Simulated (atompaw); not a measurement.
# Cutoff test, Cr, PAW (atompaw)

atompaw 4.2.0.5 input, output lines left out:

```
Cr 24
LDA-PW scalarrelativistic loggrid 1500 logderivrange -9 5 351
4 4 3 0 0 0
4 0 0
4 1 0
3 2 4
0 0 0
c
c
v
v
c
v
v
v
2
2.20 2.05 1.45 1.55
n
n
y
-1
n
custom polynom vanderbiltortho sinc
3 0 troulliermartins
1.45
1.50
1.10
1.90
2.20
2.20
```

The pseudo-atom Hamiltonian at the reference potential is diagonalised in spherical Bessel functions j_l(qr) that vanish at 20 bohr, with q² up to the cutoff. All-electron valence levels (Ry): 3s -6.9669, 4s -1.3787, 3p -4.8835, 4p -0.9883, 3d -1.7010.

Question: How do the lowest levels (Ry) of each channel move with the cutoff, and are there ghosts?

Answer:

| cutoff (Ry) | s #1 | s #2 | s #3 | p #1 | p #2 | d #1 | f #1 | f #2 | Σ f·Δε (mRy) |
| --- | --- | --- | --- | --- | --- | --- | --- | --- | --- |
| 8 | -6.4141 | -1.2778 | -0.4938 | -1.0006 | -0.4104 | -1.1495 | -0.2753 | -0.1563 | 26609.0 |
| 15 | -6.8972 | -1.3669 | -0.5184 | -1.4097 | -0.9645 | -1.6835 | -0.2755 | -0.1567 | 21052.2 |
| 21 | -6.9621 | -1.3780 | -0.5214 | -3.9443 | -0.9879 | -1.6997 | -0.2756 | -0.1567 | 5650.1 |
| 35 | -6.9663 | -1.3786 | -0.5215 | -4.8399 | -0.9882 | -1.7009 | -0.2756 | -0.1568 | 262.9 |
| 50 | -6.9668 | -1.3787 | -0.5216 | -4.8812 | -0.9883 | -1.7010 | -0.2756 | -0.1568 | 13.8 |
| 70 | -6.9669 | -1.3787 | -0.5216 | -4.8828 | -0.9883 | -1.7010 | -0.2756 | -0.1568 | 4.2 |
| 90 | -6.9669 | -1.3787 | -0.5216 | -4.8832 | -0.9883 | -1.7010 | -0.2756 | -0.1568 | 1.6 |
| 120 | -6.9669 | -1.3787 | -0.5216 | -4.8834 | -0.9883 | -1.7010 | -0.2756 | -0.1568 | 0.1 |
| 400 | -6.9669 | -1.3787 | -0.5216 | -4.8835 | -0.9883 | -1.7010 | -0.2756 | -0.1568 | 0.0 |

Result: no extra level below or beside the all-electron valence levels (s, p, d, f tested); 10 mRy is reached at 55 Ry and 1 mRy at 100 Ry.

The atompaw run behind this took 1.8 s on one thread (processor not recorded).
